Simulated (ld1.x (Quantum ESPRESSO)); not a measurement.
**Pseudopotential generation for gadolinium: TM, PW91, scalar-relativistic.**

- Element: Gd (Z = 64)
- Generator: ld1.x (Quantum ESPRESSO) 7.5
- Type: norm-conserving Troullier–Martins (Kleinman–Bylander form)
- Functional: PW91
- Relativity: scalar-relativistic
- Frozen core: [Kr] 4d10
- Valence charge: 18
- Reference configuration: 4f7 5s2 5p6 5d2 6s1 6p0
- Partial waves: 5p (bound): rc 2.25 bohr; 5d (bound): rc 3.30 bohr; 4f (bound): rc 0.95 bohr; 5s (bound): rc 2.15 bohr
- Local potential: the s channel
- Core correction: none

Occupied shells without a wave of their own: 6s. They enter only through the test configuration that unscreens the potential.

All-electron outer shells of the reference configuration (PW91, scalar-relativistic, ld1.x):

```tsv
shell	level (eV)	outermost node (bohr)	outermost maximum (bohr)
4p	-275.01	0.29	0.54
4d	-146.34	0.27	0.56
5s	-48.35	0.65	1.20
5p	-25.96	0.70	1.35
4f	-7.34	–	0.56
6s	-3.71	1.61	3.46
5d	-1.79	0.79	2.02
6p	-1.16	1.94	4.79
```

Question: Does the generator finish with these settings?

Answer: No. ld1.x (Quantum ESPRESSO) 7.5 stopped with "run_pseudo: Errors in PS-KS equation": the pseudo-atom solver did not find the valence states with the expected number of nodes, which is the usual sign of a ghost state. Before that it printed "Warning: n=4, l=3 expected 0 nodes, found 1".

Time and hardware: the run behind this lasted 0.79 s of wall time on one thread (processor not recorded).
